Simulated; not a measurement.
`CNC[TeH]` and `CNCOC` differ in one atom or group.

PBE0-D4/def2-TZVP geometries, multiplicity 1. Each molecule was computed in one conformer, which needn't be the lowest.

Elements past krypton have def2 core potentials.

```json
{"property": "size of the dipole moment (B3LYP/def2-TZVPP) / D", "`CNC[TeH]`": "1.81"}
{"property": "size of the dipole moment (ωB97M-V/def2-TZVPP) / D", "`CNC[TeH]`": "1.81"}
{"property": "ideal-gas entropy at 298 K and 1 bar (rigid rotor, harmonic PBE0-D4/def2-TZVP) / J/(mol·K)", "`CNC[TeH]`": "344"}
{"property": "LUMO energy (PBE0/def2-TZVPP) / eV", "`CNC[TeH]`": "-0.58"}
{"property": "HOMO–LUMO gap (B3LYP/def2-TZVPP) / eV", "`CNC[TeH]`": "5.05"}
{"property": "size of the dipole moment (PBE/def2-TZVPP) / D", "`CNC[TeH]`": "1.80"}
```

Q: Give the same properties after the change, and the shifts. (Best estimate.)

A: Computed: 
| property | `CNCOC` | shift |
| --- | --- | --- |
| size of the dipole moment (B3LYP/def2-TZVPP) / D | 1.41 | -0.40 |
| size of the dipole moment (ωB97M-V/def2-TZVPP) / D | 1.43 | -0.38 |
| ideal-gas entropy at 298 K and 1 bar (rigid rotor, harmonic PBE0-D4/def2-TZVP) / J/(mol·K) | 329 | -15 |
| LUMO energy (PBE0/def2-TZVPP) / eV | 1.05 | 1.63 |
| HOMO–LUMO gap (B3LYP/def2-TZVPP) / eV | 7.24 | 2.19 |
| size of the dipole moment (PBE/def2-TZVPP) / D | 1.35 | -0.45 |

With PBE0 the HOMO falls by 0.66 eV and the LUMO rises by 1.63 eV, so the gap widens by about 2.29 eV. PBE moves the HOMO by -0.28 eV and ωB97M-V by -0.93 eV. The zero-point energy changes by 97.4 kJ/mol with +9 modes. Dipoles are sizes alone; their direction can turn. Modes under 60 cm⁻¹, often nearly free rotors, make the harmonic entropy too high.

B3LYP here is the variant with VWN-RPA as its local correlation; programs differ in this.

Spin–orbit coupling is left out; it splits and shifts lone-pair levels of the heavy atoms by tenths of an eV.

Positive LUMOs are unbound, so they and the gaps depend on the basis.

Wall times of runs on species here (11 to 14 atoms): PBE0-D4/def2-TZVPP single point (2 runs), 2.5 to 2.8 s each; B97M-V/def2-TZVPP single point (2 runs), 8.5 to 9 s each; wB97M-V/def2-TZVPP single point (2 runs), 10 to 12 s each; PBE0-D4/def2-TZVP relaxation (2 runs), 26 to 39 s each; PBE0-D4/def2-TZVP vibrational analysis (2 runs), 2.3 to 2.6 min each. They ran on 4 threads of Arm Neoverse V2 (where recorded). Some hosts were shared, and the program was a development build.
